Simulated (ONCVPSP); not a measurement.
Hardness and transferability of assorted potentials

Generated with ld1.x 7.5 (TM, RRKJ, ultrasoft, PAW), atompaw 4.2 or ONCVPSP 4.0.1. The cutoff is in Ry: for ld1.x and atompaw files where the sum of valence levels is converged to 10 mRy in a Bessel basis, for ONCV files where the hardest occupied wave has 1 mHa per electron of residual kinetic energy. The error is the largest all-electron minus pseudo excitation energy over each file’s own four to seven test configurations (ionisations up to +4, promotions, holes and added fractions of an electron), all of which were solved. The labels leave out finer settings (local radius, basis sizes, second energies), which also bear on the numbers. Spin-polarised tests are not counted. The rows are a selection from randomly drawn settings: files with unsolved tests, undetermined cutoffs or missed reference levels are left out.

A true bound ghost makes a file unfit for plane-wave use even where its test errors are small: the radial tests pick states by their node count and pass the ghost by.

```csv
element,potential,cutoff (Ry),largest error (meV),bound ghosts
F,"ONCV, LDA (Perdew-Wang 92), scalar-relativistic, rc 0.55/1.90/1.80 (spd), local smoothed, core correction no, reference 2s1.5 2p5.5, qcut 12/9.1/6, projectors 3/2/2",286,+1007,s
Ca,"ONCV, PBE, scalar-relativistic, rc 2.20/2.50/2.20 (spd), local d, core correction no, reference 3s2 3p6 4s1 4p1, qcut 6.1/6.4/4.7, projectors 2/2/0",25,-2.2,s
Br,"ONCV, PBE, scalar-relativistic, rc 1.40/1.45/0.50 (spd), local smoothed, core correction yes, reference 3d10 4s2 4p3, qcut 4.7/6/21.2, projectors 1/2/2",2009,+12,"s, p"
Rh,"ONCV, PBE, fully relativistic, rc 1.70/1.20/2.05 (spd), local smoothed, core correction yes, reference 4s2 4p6 4d7 5s2, qcut 8.8/6.3/9, projectors 2/2/2",374,-2.9,none
Au,"ONCV, LDA (Perdew-Wang 92), scalar-relativistic, rc 1.60/1.60/1.70 (spd), local p, core correction yes, reference 5s2 5p6 5d10, qcut 6.7/7.3/9.2, projectors 3/0/1",44,-24,none
Fr,"ONCV, PBE, scalar-relativistic, rc 2.50/4.00/3.55 (spd), local smoothed, core correction yes, reference 6s2 6p6 7p1, qcut 3.7/3.2/2.8, projectors 1/2/2",12,+574,none
Ra,"ONCV, PBE, scalar-relativistic, rc 2.65/3.45/2.75 (spd), local smoothed, core correction yes, reference 6s2 6p6 7s1, qcut 3.4/3.3/3.3, projectors 2/2/2",10,+1.2,none
```

Problem. Fill in the row for Ce: ONCV, LDA (Perdew-Zunger), scalar-relativistic, rc 2.30/2.05/2.50/0.95 (spdf), local smoothed, core correction yes, reference 4f1 5s2 5p6 5d1 6s2, qcut 6.2/7.9/3.7/21.4, projectors 2/3/1/1.

Solution. cutoff 312 Ry, largest error -3.4 meV, bound ghosts: s.

Problem. Fill in the row for Au: ONCV, PBE, scalar-relativistic, rc 1.50/1.98/2.30 (spd), local smoothed, core correction yes, reference 5s2 5p6 5d10 6s1, qcut 10.5/8.6/5.9, projectors 3/2/2.

Solution. cutoff 67 Ry, largest error +39 meV, bound ghosts: none.

Run times: 9 timed runs behind this took 2.6 to 7.1 s of wall time each (median 4.5 s), on one thread (processor not recorded).
